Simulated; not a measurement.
Program: an electronic-structure code. Geometries: PBE0-D4/def2-TZVP. ΔE: electronic, gas phase. CCSD(T)/CBS is the MP2 limit (def2-TZVPP, def2-QZVPP) plus CCSD(T) − MP2 in def2-TZVPP, frozen cores. This one scheme is used for every species. DFT in def2-TZVPP. Elements past krypton have def2 core potentials. For In outer-core shells are correlated without core-valence functions, which leaves a few kJ/mol of doubt a bond. One conformer a species, not always the lowest.

Consider the ligand exchange at the In–O bond: `C[O][In]([SH])[Cl]` + HCl → `[SH][In]([Cl])[Cl]` + CH₃OH.

```json
{"species": "`C[O][In]([SH])[Cl]`", "LDA (SPW92) energy (Eh)": "-1160.33749"}
{"species": "HCl", "LDA (SPW92) energy (Eh)": "-459.31375"}
{"species": "`[SH][In]([Cl])[Cl]`", "LDA (SPW92) energy (Eh)": "-1504.84776"}
{"species": "CH₃OH", "LDA (SPW92) energy (Eh)": "-114.83507"}
```

Q: Work out ΔE.

A: ΔE = (-1504.84776) + (-114.83507) − (-1160.33749) − (-459.31375) = -0.03159 Eh = -82.9 kJ/mol. CCSD(T)/CBS gives -85.6 kJ/mol.

Largest T1 diagnostic among the species: 0.015.

In def2-TZVPP, CCSD(T) changes the Hartree–Fock value by +26.7 kJ/mol (the triples alone add +3.8 kJ/mol) and MP2 changes it by +25.4 kJ/mol. Leaving LDA and LC-ωPBE aside and taking each functional with its dispersion term where it has one, the values, not all of them listed here, spread over 18.0 kJ/mol, from BHLYP-D4 to BLYP-D4. LDA lies +4.8 kJ/mol from PBE without D4.

Wall times of runs on species here (2 to 9 atoms): BLYP-D4/def2-TZVPP single point (4 runs), 0.2 to 2.6 s each; PBE0-D4/def2-TZVP vibrational analysis (4 runs), 1.5 s to 2.9 min each. They ran on 2 to 4 threads of Arm Neoverse V2 (where recorded). Some hosts were shared, so the times are rough. The program was a development build.
